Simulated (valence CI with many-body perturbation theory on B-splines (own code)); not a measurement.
## Es60+: calculated level list

Level of theory: configuration interaction combined with many-body perturbation theory (CI+MBPT): three valence electrons over a frozen Dirac-Fock core [Kr], a basis of 7 s, 7 p, 8 d, 6 f, 4 g, 1 h functions for each j, with the one-electron correlation potential Σ1, the two-electron term Σ2, the three-electron term Σ3, Breit, model QED; selected CI, second order for the rest, scaled by the run's own slope (own B-spline code, finite nucleus).

No measured spectrum was set against this ion. As an estimate, large intervals hold to a few tenths of a per cent, small ones and those within an open d or f shell to about a per cent. The list stops below the first excitations out of the core. Only levels of the ground parity were solved; by the run's estimate the other parity begins above the list, which can be wrong where configurations are misplaced.

Levels 1 to 16 of 16, with energies above the lowest level, (4d3/2^3) J=3/2. "Leading %" is the weight of the configuration and term that name the level; weights of strongly mixed levels are sums over their largest components and can fall short, so below about 35 % the name and the second component can differ from the true leading terms, or belong to a minority configuration. In the jj column 3d3/2^4 stands for four electrons in 3d with j = 3/2. Lifetimes count E1, E2, E3, M1 and M2 decay at the calculated energies, and are blank where another channel may lead or the interval is too uncertain; long ones can be off by a factor of two.

```
No.  Configuration  Term     J  E (cm⁻¹)  Leading %  Second component  Lifetime             Leading jj
  1            4d3    2D   3/2         0         43       39 % 4d3 4F                  4d3/2^3 (100 %)
  2            4d3    4F   5/2    651080         78       19 % 4d3 2D    169 ns  4d3/2^2 4d5/2 (100 %)
  3            4d3    4P   3/2    676590         38       35 % 4d3 4F    218 ns  4d3/2^2 4d5/2 (100 %)
  4            4d3    2H   9/2    700620         50       40 % 4d3 2G            4d3/2^2 4d5/2 (100 %)
  5            4d3    2G   7/2    703100         51       25 % 4d3 4F    122 μs   4d3/2^2 4d5/2 (99 %)
  6            4d3    4P   1/2    703640         56       44 % 4d3 2P    587 ns  4d3/2^2 4d5/2 (100 %)
  7            4d3    2D   5/2    818670         52       25 % 4d3 2F   2.60 μs   4d3/2^2 4d5/2 (99 %)
  8            4d3    4F   7/2   1343300         73       25 % 4d3 2G    101 ns  4d3/2 4d5/2^2 (100 %)
  9            4d3    4F   9/2   1369600         47       40 % 4d3 2H    170 ns  4d3/2 4d5/2^2 (100 %)
 10            4d3    4P   3/2   1389100         40       36 % 4d3 2D   93.3 ns  4d3/2 4d5/2^2 (100 %)
 11            4d3    2P   1/2   1404100         56       44 % 4d3 4P    137 ns  4d3/2 4d5/2^2 (100 %)
 12            4d3    4P   5/2   1404700         48       30 % 4d3 2D    159 ns   4d3/2 4d5/2^2 (99 %)
 13            4d3    2H  11/2   1414300        100                      452 ns  4d3/2 4d5/2^2 (100 %)
 14            4d3    2F   7/2   1453400         74       24 % 4d3 2G    356 ns  4d3/2 4d5/2^2 (100 %)
 15            4d3    2F   5/2   1455500         45       42 % 4d3 2D    274 ns   4d3/2 4d5/2^2 (99 %)
 16            4d3    2D   3/2   1552100         85       11 % 4d3 2P    215 ns   4d3/2 4d5/2^2 (99 %)
```

The ionisation energy to 4d2 3F_2 of the next ion comes out as 3949.8 eV (NIST: 3947 ± 10 eV (theoretical)). All 16 levels together are meant to be complete up to 1659700 cm⁻¹.

Run time: the calculation behind this took 25 s of wall time on one thread of Intel Xeon 6975P-C (Granite Rapids). The host was shared, so the time is rough.
